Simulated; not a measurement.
Input (B2PLYP/def2-TZVPD):

Input:
```yaml
crystal:
  periodic: [false, false, false]
  atoms:
    - {symbol: Sb, position_ang: [-0.33499307, -0.17820561, 0.48278344]}
    - {symbol: Cl, position_ang: [-0.34556622, 1.85082420, -0.72811364]}
    - {symbol: Cl, position_ang: [1.35054544, -1.31620737, -0.72023668]}
basis:
  gaussian:
    orbitals: def2-TZVPD
hamiltonian:
  xc: {name: B2PLYP}
total_charge: 1
magnetization: {spin_polarized: false}
correlation: {electrons: outside_noble_gas}
```

Output:

```
Functional definition: B2PLYP
integrals: 0.16 GiB planned
1048 factors; integrals over basis functions are off by at most 5.5e-4 eV
mean field: 0.65 GiB planned
mean field evaluation 1: about -31553.0897 eV, gradient 4.1e1 eV
mean field evaluation 2: about -31553.2319 eV, gradient 4.1e1 eV
mean field evaluation 4: about -31558.3049 eV, gradient 4.5e0 eV
mean field evaluation 8: about -31558.3645 eV, gradient 5.7e-1 eV
mean field evaluation 16: about -31558.3656 eV, gradient 1.8e-4 eV
mean field -31558.36560006 eV, -1159.7485447736 hartree, gradient 2.6e-6 eV, S^2 0.000000; 0 other end points of the search recorded, 0 dependent functions left out
19 core orbitals not correlated
reference -31558.36576694 eV, -1159.7485509065 hartree; 9, 9 occupied and 120, 120 virtual orbitals, 1048 factors
second order -16.04832619 eV of doubles, -0.00000000 eV of singles
Total energy: -31562.69881501 eV, -1159.9077874860 hartree
```
